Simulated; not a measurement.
Species: Rf11+. Configuration: [Rn] 5f7 (the NIST ground configuration). All-electron calculation, scalar-relativistic Kohn-Sham, PBE, spin-unpolarised, spherical densities, point nucleus. Program: a radial shooting solver on a logarithmic mesh with Libxc functionals.

Normalised radial functions P(r) = r R(r), r in bohr:

```
   r/bohr * 4f, o 5d (the largest magnitude, 1.86, reaches the edge; | marks zero, & curves that meet)
 0.001731                             &
 0.002645                             &
 0.004074                             &
 0.006225                             &
 0.009513                             &
  0.01465                             *o
  0.02239                             * o
  0.03421                             |*  o
   0.0527                             |  *   o
  0.08053                             |       *o
   0.1231                             | o              *
   0.1895                   o         |                          *
   0.2896                     o       |                          *
   0.4426                             |           o  *
   0.6817                             |   *                o
    1.042                             *        o
    1.592                             *o
    2.452                             &
    3.747                             &
```

4f: eigenvalue -901.20 eV, 0 radial nodes, <r> = 0.285 bohr, 90 % of the charge inside 0.435 bohr. 5d: eigenvalue -372.49 eV, 2 radial nodes at r = 0.132, 0.350 bohr, <r> = 0.668 bohr, 90 % of the charge inside 0.961 bohr.

Run time: the calculation behind this needed 0.2 s on one thread (processor not recorded).
